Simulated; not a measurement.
Np I, configuration [Rn] 5f3.5 7s1 7p2.5 (fractional occupations, a model configuration). Calculated with a radial shooting solver on a logarithmic mesh with Libxc functionals: scalar-relativistic Kohn-Sham, SCAN, spin-polarised, spherical densities, finite nucleus; open shells are filled with parallel spins first (spin-orbit coupling, left out, can overturn this in heavy ions); meta-GGA in the generalised Kohn-Sham scheme; Fermi nuclear charge, rms radius 5.7436 fm.

X-ray form factor f0, the Fourier transform of the density (f0(0) = 93):

| sin(theta)/lambda (1/angstrom) | f0 (electrons) |
|---|---|
| 0.05 | 90.880 |
| 0.1 | 86.565 |
| 0.15 | 82.205 |
| 0.2 | 77.940 |
| 0.25 | 73.648 |
| 0.3 | 69.475 |
| 0.4 | 62.057 |
| 0.5 | 55.955 |
| 0.6 | 50.792 |
| 0.8 | 42.355 |
| 1 | 35.885 |
| 1.25 | 29.666 |
| 1.5 | 24.728 |
| 2 | 17.900 |

Time and hardware: the run behind this took 0.54 s (wall time) on one thread (processor not recorded).
